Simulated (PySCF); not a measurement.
## Radial density of Po⁺ (polonium, charge +1)

B3LYP, [Xe] 4f14 5d10 6s1 6p4, high-spin 4P determinant (an excited configuration). Calculation: PySCF 2.14, in aug-cc-pVTZ-DK3 (9s8p6d3f, 84 functions); scalar relativity by spin-free X2C-1e.

```
r (bohr)  4πr²ρ (e/bohr)  4πr²(ρα − ρβ)
  0.0147           110.1         0.0109
  0.0247           110.1         0.0268
  0.0416           156.7         0.0394
  0.0699           134.1        -0.0092
   0.118           145.9         0.0760
   0.198           102.0         0.0012
   0.333           103.2         0.1225
   0.560           44.11         0.2176
   0.942           24.31         0.0012
    1.58           7.035         1.2652
    2.66           2.229         1.1935
    4.48          0.2224         0.0902
    7.54        0.001734         0.0004
```

Densities and radii are taken from the X2C orbitals without a picture-change correction, which distorts them close to the nucleus.

Spin-orbit coupling is strong in this species (close to jj coupling), so the high-spin LS determinant is a model state, not a physical level.

Q: Where is the radial spin density 4πr²(ρα − ρβ) most negative, and why is it negative at all?

A: Around r = 0.0699 bohr, down to -0.0092 e/bohr: exchange with the open shell polarises the paired shells in an unrestricted calculation.
